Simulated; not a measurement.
Results of a calculation; reference values are marked as such.
The silver ion Ag2+, 45 electrons, occupied as [Kr] 4d9 (the NIST ground configuration).

Level of theory: Dirac Kohn-Sham, BP86, spin-unpolarised, spherical densities, finite nucleus; open shells are shared between the two j in proportion to 2j + 1; Fermi nuclear charge, rms radius 4.5454 fm (a radial shooting solver on a logarithmic mesh with Libxc functionals).

Energy parts (eV):
part                       energy
total                 -144684.309
kinetic                151411.944
electron-nucleus      -349845.161
Hartree                 57825.548
exchange-correlation    -4076.639

Orbitals (lengths in bohr, moments of r in powers of bohr; r(max) is where P^2 peaks; r(90%) holds 90 % of the orbital's charge):
orbital,occ.,eigenvalue (eV),r(90%),<1/r>,<r^4>,r(max)
1s1/2,2,-25342.20,0.0558,49.44,4.450e-06,0.02015
2s1/2,2,-3749.803,0.208,11.39,0.0007899,0.1141
2p1/2,2,-3486.423,0.187,11.37,0.0005145,0.08818
2p3/2,4,-3311.016,0.194,10.68,0.0005931,0.09243
3s1/2,2,-706.1411,0.543,3.983,0.03701,0.3328
3p1/2,2,-601.3530,0.543,3.889,0.03667,0.3192
3p3/2,4,-570.4008,0.558,3.722,0.04107,0.3291
3d3/2,4,-384.8519,0.544,3.557,0.03725,0.2721
3d5/2,6,-378.6194,0.549,3.514,0.03862,0.2750
4s1/2,2,-117.6375,1.32,1.525,1.322,0.8220
4p1/2,2,-84.5767,1.44,1.404,1.860,0.8587
4p3/2,4,-79.4310,1.49,1.351,2.110,0.8835
4d3/2,3.6,-29.3533,2.05,1.032,7.737,1.019
4d5/2,5.4,-28.7354,2.08,1.018,8.152,1.029

The highest occupied level is 4d5/2 at -28.735 eV. The electron density at the nucleus is 1.458e+05 e/bohr^3. For comparison, the ionisation energy in NIST's Atomic Spectra Database is 34.8 eV (semi-empirical). In exact Kohn-Sham theory the highest level is minus the ionisation energy, but local and semilocal functionals leave it too shallow, through self-interaction and a potential that decays too fast; potentials with the right tail come closer.

Beside tabulated values, note that spin-unpolarised runs miss the spin-polarisation part of the exchange energy of open shells.

The run behind this needed 0.12 s of wall time on one thread (processor not recorded).
